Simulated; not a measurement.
Bi XI, configuration [Kr] 4d10 4f14 5s2 5p5 5d6 (not the ground configuration). Method: Dirac Kohn-Sham, PBEsol, spin-unpolarised, spherical densities, point nucleus; open shells fill j = l - 1/2 first; computed with a radial shooting solver on a logarithmic mesh with Libxc functionals.

Normalised radial functions P(r) = r R(r) (large component), r in bohr:

| r | 5s1/2 | 5p3/2 |
|---|---|---|
| 0.001663 | 0.1441 | 0.0050 |
| 0.002562 | 0.1850 | 0.0109 |
| 0.003946 | 0.2241 | 0.0234 |
| 0.006078 | 0.2454 | 0.0486 |
| 0.009362 | 0.2194 | 0.0959 |
| 0.01442 | 0.1078 | 0.1746 |
| 0.02221 | -0.1046 | 0.2774 |
| 0.03421 | -0.3316 | 0.3446 |
| 0.0527 | -0.3239 | 0.2369 |
| 0.08118 | 0.1194 | -0.1426 |
| 0.125 | 0.5361 | -0.4792 |
| 0.1926 | -0.0055 | -0.0902 |
| 0.2967 | -0.7714 | 0.6631 |
| 0.457 | 0.1200 | 0.1872 |
| 0.7039 | 1.3127 | -1.0511 |
| 1.084 | 0.8738 | -1.0516 |
| 1.67 | 0.1561 | -0.2977 |
| 2.572 | 0.0054 | -0.0196 |
| 3.963 | 0.0000 | -0.0002 |

5s1/2: eigenvalue -316.96 eV, 4 radial nodes at r = 0.0183, 0.0742, 0.192, 0.442 bohr, <r> = 0.812 bohr, 90 % of the charge inside 1.15 bohr. 5p3/2: eigenvalue -244.91 eV, 3 radial nodes at r = 0.0708, 0.202, 0.487 bohr, <r> = 0.928 bohr, 90 % of the charge inside 1.32 bohr.

Time and hardware: the calculation behind this took 0.27 s of wall time on one thread (processor not recorded).
